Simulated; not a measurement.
All-electron atom: U17+ in [Xe] 4f14 5d6 6p1 (not the ground configuration). Method: scalar-relativistic Kohn-Sham, r2SCAN, spin-polarised, spherical densities, finite nucleus; open shells are filled with parallel spins first (spin-orbit coupling, left out, can overturn this in heavy ions); meta-GGA in the generalised Kohn-Sham scheme; Fermi nuclear charge, rms radius 5.8571 fm; computed with a radial shooting solver on a logarithmic mesh with Libxc functionals.

Unscreened Slater integrals over Kohn-Sham orbitals (hartree). They are taken over the spin-up orbitals. Empty in this configuration: 6s.

integral      value
F0(6p,6p)   0.67608
F2(6p,6p)   0.36931
F0(6p,5d)   0.79340
F2(6p,5d)   0.31444
G1(6p,5d)  0.090880
G3(6p,5d)  0.093016
F0(6p,5p)   0.81173
F2(6p,5p)   0.29160
G0(6p,5p)  0.054785
G2(6p,5p)  0.077526
F0(6p,5s)   0.82675
G1(6p,5s)  0.088266
F0(6p,6s)   0.70749
G1(6p,6s)   0.45811
F0(5d,5d)    1.1104
F2(5d,5d)   0.59421
F4(5d,5d)   0.40951
F0(5d,5p)    1.1687
F2(5d,5p)   0.62040
G1(5d,5p)   0.77734
G3(5d,5p)   0.49484
F0(5d,5s)    1.2138
G2(5d,5s)   0.55851
F0(5d,6s)   0.85662
G2(5d,6s)   0.14658
F0(5p,5p)    1.2413
F2(5p,5p)   0.67350
F0(5p,5s)    1.2991
G1(5p,5s)   0.86819
F0(5p,6s)   0.87872
G1(5p,6s)  0.091189
F0(5s,5s)    1.3704
F0(5s,6s)   0.89646
G0(5s,6s)  0.058808
F0(6s,6s)   0.74711

Derived for the open shells (J is the average intra-shell exchange parameter used in DFT+U). 5d: Racah B = F2/49 - 5 F4/441 = 0.007484 hartree, C = 35 F4/441 = 0.03250 hartree, C/B = 4.34, F4/F2 = 0.689, J = (F2 + F4)/14 = 0.07169 hartree. 6p: J = F2/5 = 0.07386 hartree.

Time and hardware: the run behind this took 0.35 s of wall time on one thread (processor not recorded).
